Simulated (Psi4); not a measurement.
C$_{5}$H$_{5}$In, charge -1, doublet, at the geometry of the source list (a state made from the parent by changing its charge; the spin is typed, not shown lowest) (all electrons, no relativity) (a gas-phase anion, which may not be bound at this level), with bond 10-5 at 1.8 times its length; HF/STO-3G in Psi4.

Psi4 was given this input:
```
memory 2 GB

molecule mol {
-1 2
  In    1.501800    0.151700   -1.546400
  C     0.369900   -1.040900    0.483500
  C    -0.638200   -0.901100   -0.483900
  C    -0.919200    0.469000   -0.623200
  C    -0.083900    1.174800    0.257200
  C     0.713800    0.241200    0.941200
  H     0.727000   -1.974500    0.893000
  H    -1.190700   -1.707400   -0.944100
  H    -1.723600    0.891100   -1.207500
  H    -0.176240    3.079740    0.634300
  H     1.378200    0.463100    1.763700
}

set basis sto-3g
set reference uhf
set scf_type pk
set stability_analysis check

energy('scf')
print_variables()
```

What the program printed (banner, timings and long lists left out):

```
   => Loading Basis Set <=

    Name: STO-3G
    Role: ORBITAL
    Keyword: BASIS

         ---------------------------------------------------------
                                   SCF
               by Justin Turney, Rob Parrish, Andy Simmonett
                          and Daniel G. A. Smith
                              UHF Reference
         ---------------------------------------------------------

  ==> Geometry <==

    Molecular point group: c1
    Full point group: C1

    Geometry (in Angstrom), charge = -1, multiplicity = 2:

       Center              X                  Y                   Z               Mass
    ------------   -----------------  -----------------  -----------------  -----------------
         IN           0.585518781942     0.054420068219    -0.603649025604   114.903878776000
         C           -0.546381218058    -1.138179931781     1.426250974396    12.000000000000
         C           -1.554481218058    -0.998379931781     0.458850974396    12.000000000000
         C           -1.835481218058     0.371720068219     0.319550974396    12.000000000000
         C           -1.000181218058     1.077520068219     1.199950974396    12.000000000000
         C           -0.202481218058     0.143920068219     1.883950974396    12.000000000000
         H           -0.189281218058    -2.071779931781     1.835750974396     1.007825032230
         H           -2.106981218058    -1.804679931781    -0.001349025604     1.007825032230
         H           -2.639881218058     0.793820068219    -0.264749025604     1.007825032230
         H           -1.092521218058     2.982460068219     1.577050974396     1.007825032230
         H            0.461918781942     0.365820068219     2.706450974396     1.007825032230

  Running in c1 symmetry.

  Rotational constants: A =      0.14498  B =      0.05985  C =      0.05887 [cm^-1]
  Rotational constants: A =   4346.51249  B =   1794.24289  C =   1765.02053 [MHz]
  Nuclear repulsion =  482.936355257452647

  Charge       = -1
  Multiplicity = 2
  Electrons    = 85
  Nalpha       = 43
  Nbeta        = 42

  ==> Algorithm <==

  SCF Algorithm Type is PK.
  DIIS enabled.
  MOM disabled.
  Fractional occupation disabled.
  Guess Type is SAD.
  Energy threshold   = 1.00e-06
  Density threshold  = 1.00e-06
  Integral threshold = 1.00e-12

  ==> Primary Basis <==

  Basis Set: STO-3G
    Blend: STO-3G
    Number of shells: 31
    Number of basis functions: 57
    Number of Cartesian functions: 59
    Spherical Harmonics?: true
    Max angular momentum: 2

  ==> Integral Setup <==

  Using in-core PK algorithm.
   Calculation information:
      Number of atoms:                  11
      Number of AO shells:              31
      Number of primitives:             93
      Number of atomic orbitals:        59
      Number of basis functions:        57

      Integral cutoff                 1.00e-12
      Number of threads:                 1

  Performing in-core PK
  Using 2734062 doubles for integral storage.
  We computed 105815 shell quartets total.
  Whereas there are 123256 unique shell quartets.

  ==> DiskJK: Disk-Based J/K Matrices <==

    J tasked:                  Yes
    K tasked:                  Yes
    wK tasked:                  No
    Schwarz Cutoff:          1E-12

  Minimum eigenvalue in the overlap matrix is 1.8349867715E-01.
  Reciprocal condition number of the overlap matrix is 6.5019113519E-02.
    Using symmetric orthogonalization.

  ==> Pre-Iterations <==

  SCF Guess: Superposition of Atomic Densities via on-the-fly atomic UHF (no occupation information).

   -------------------------
    Irrep   Nso     Nmo
   -------------------------
     A         57      57
   -------------------------
    Total      57      57
   -------------------------

  ==> Iterations <==

                        Total Energy        Delta E     RMS |[F,P]|

   @UHF iter SAD: -5866.29005810880699   -5.86629e+03   0.00000e+00
   @UHF iter   1: -5871.19744833008917   -4.90739e+00   1.63056e-02 DIIS/ADIIS
   @UHF iter   2: -5865.63276669987135    5.56468e+00   5.00197e-02 DIIS/ADIIS
   @UHF iter   3: -5872.29047754966177   -6.65771e+00   5.66889e-03 DIIS/ADIIS
   @UHF iter   4: -5872.39146585031176   -1.00988e-01   1.51359e-03 DIIS/ADIIS
   @UHF iter   5: -5872.40500277648789   -1.35369e-02   7.65107e-04 DIIS/ADIIS
   @UHF iter   6: -5872.40916543880121   -4.16266e-03   3.62811e-04 DIIS/ADIIS
   @UHF iter   7: -5872.41064960388303   -1.48417e-03   1.39790e-04 DIIS/ADIIS
   @UHF iter   8: -5872.41085261758053   -2.03014e-04   7.00253e-05 DIIS
   @UHF iter   9: -5872.41090078547677   -4.81679e-05   5.33975e-05 DIIS
   @UHF iter  10: -5872.41096207170631   -6.12862e-05   3.42665e-05 DIIS
   @UHF iter  11: -5872.41099633621707   -3.42645e-05   1.70538e-05 DIIS
   @UHF iter  12: -5872.41100376075610   -7.42454e-06   7.61575e-06 DIIS
   @UHF iter  13: -5872.41100499725690   -1.23650e-06   4.35864e-06 DIIS
   @UHF iter  14: -5872.41100534605084   -3.48794e-07   2.92347e-06 DIIS
   @UHF iter  15: -5872.41100553123852   -1.85188e-07   1.63613e-06 DIIS
   @UHF iter  16: -5872.41100559687857   -6.56401e-08   7.96650e-07 DIIS
  Energy and wave function converged.

    Wavefunction stable under totally symmetric rotations.
    Lowest totally symmetric eigenvalue: 0.067559
    Lowest UHF->UHF stability eigenvalues:
       A 0.067559

    Stability analysis over.

  ==> Post-Iterations <==

   @Spin Contamination Metric:   4.246410696E-03
   @S^2 Expected:                7.500000000E-01
   @S^2 Observed:                7.542464107E-01
   @S   Expected:                5.000000000E-01
   @S   Observed:                5.000000000E-01

    Orbital Energies [Eh]
    ---------------------

    Alpha Occupied:

[...]
      43A      0.084625

    Alpha Virtual:

[...]
    Beta Occupied:

[...]
    Beta Virtual:

[...]
    Final Occupation by Irrep:
              A
    DOCC [    42 ]
    SOCC [     1 ]
    NA   [    43 ]
    NB   [    42 ]

  @UHF Final Energy: -5872.41100559687857

   => Energetics <=

    Nuclear Repulsion Energy =            482.9363552574526466
    One-Electron Energy =               -9111.9865411694700015
    Two-Electron Energy =                2756.6391803151395834
    Total Energy =                      -5872.4110055968776578

  UHF NO Occupations:
  HONO-2 :   41  A 1.9997876
  HONO-1 :   42  A 1.9982479
  HONO-0 :   43  A 1.0000000
  LUNO+0 :   44  A 0.0017521
  LUNO+1 :   45  A 0.0002124
  LUNO+2 :   46  A 0.0000602
  LUNO+3 :   47  A 0.0000598

Computation Completed

Properties will be evaluated at   0.000000,   0.000000,   0.000000 [a0]

Properties computed using the SCF density matrix

 Multipole Moments:

 ------------------------------------------------------------------------------------
     Multipole            Electronic (a.u.)      Nuclear  (a.u.)        Total (a.u.)
 ------------------------------------------------------------------------------------

 L = 1.  Multiply by 2.5417464519 to convert [e a0] to [Debye]
 Dipole X            :         16.0765894          -14.5704731            1.5061163
 Dipole Y            :         -1.1140026           -0.6201595           -1.7341621
 Dipole Z            :        -16.9533169           15.1285461           -1.8247707
 Magnitude           :                                                    2.9335120

 ------------------------------------------------------------------------------------

  Variable Map:
  ----------------------------------------------------------------------------
[...]
  Array Variable Map:
  ----------------------------------------------------------------------------
[...]
[...]
```
